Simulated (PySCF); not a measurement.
A species of formula C11H12 has this rotational fingerprint, computed with PBE0-D3(BJ)/def2-SVP geometry optimisation, gas phase in PySCF 2.14.0:

| Property | Result |
| --- | --- |
| Rotational constants | A = 2940, B = 603.0, C = 520.8 MHz |
| Dipole components | \|μa\| = 0.66 D, \|μb\| = 0.15 D, \|μc\| = 0.00 D |
| Inertial defect | -39.70 u·Å² |
| κ | -0.93 |

**Question.** Which candidate fits, each taken in the one conformer that was computed?
A. `[CH2:1]=[CH:2][C:3]1=[CH:4][C@@H:5]2[C:6]([C:7](=[CH2:8])[CH3:9])=[CH:10][C@H:11]12` with C1–C2–C3–C4 177°, C5–C6–C7–C8 1°
B. `[CH2:1]=[CH:2][c:3]1[cH:4][cH:5][c:6]([C:7](=[CH2:8])[CH3:9])[cH:10][cH:11]1` with C1–C2–C3–C4 -2°, C5–C6–C7–C8 23°
C. `[CH2:1]=[C:2]1[CH2:3][CH2:4][C@H:5]1[c:6]1[cH:7][cH:8][cH:9][cH:10][cH:11]1` with C4–C5–C6–C7 -113°, C1–C2–C3–C4 156°, C2–C3–C4–C5 16°, C3–C4–C5–C6 -140°, C1–C2–C5–C4 -156°
D. `[CH2:1]=[CH:2][c:3]1[cH:4][cH:5][cH:6][c:7]([CH:8]2[CH2:9][CH2:10]2)[cH:11]1` with C1–C2–C3–C4 -1°, C6–C7–C8–C9 -34°
E. `[CH2:1]=[C:2]([CH3:3])[C:4](=[CH2:5])[c:6]1[cH:7][cH:8][cH:9][cH:10][cH:11]1` with C1–C2–C4–C5 167°, C2–C4–C6–C7 125°

**Answer.** D. It is C=Cc1cccc(C2CC2)c1, a near-prolate asymmetric top. The candidates at the same level (rigid rotor, commonest isotopes):

| SMILES | A (MHz) | B (MHz) | C (MHz) | μa (D) | μb (D) | μc (D) | Δ (u·Å²) | point group | rotor |
| --- | --- | --- | --- | --- | --- | --- | --- | --- | --- |
| C=CC1=C[C@@H]2C(C(=C)C)=C[C@H]12 | 2615 | 641.6 | 578.9 | 0.12 | 0.32 | 0.19 | -107.98 | C1 | near-prolate asymmetric top |
| C=C(C)C(=C)c1ccccc1 | 2449 | 710.3 | 620.0 | 0.25 | 0.04 | 0.02 | -102.74 | C1 | near-prolate asymmetric top |
| C=C1CC[C@H]1c1ccccc1 | 2505 | 699.9 | 646.9 | 0.27 | 0.36 | 0.25 | -142.63 | C1 | near-prolate asymmetric top |
| C=Cc1cccc(C2CC2)c1 | 2940 | 603.0 | 520.8 | 0.66 | 0.15 | 0.00 | -39.70 | – | near-prolate asymmetric top |
| C=Cc1ccc(C(=C)C)cc1 | 3334 | 575.2 | 496.6 | 0.25 | 0.32 | 0.07 | -12.63 | C1 | near-prolate asymmetric top |

`C=C1CC[C@H]1c1ccccc1` has C 24 % too high; `C=Cc1ccc(C(=C)C)cc1` has A 13 % too high; `C=CC1=C[C@@H]2C(C(=C)C)=C[C@H]12` has C 11 % too high; `C=C(C)C(=C)c1ccccc1` has C 19 % too high. No structure here is proved a minimum.

Timing: 5 timed runs behind this (PBE0-D3(BJ)/def2-SVP geometry optimisation; inputs of 23 atoms) took 3.1 to 6.9 min of wall time each (median 3.8 min), on one thread of Arm Neoverse V1 (where recorded). Some hosts were shared with other jobs, which can slow a run.
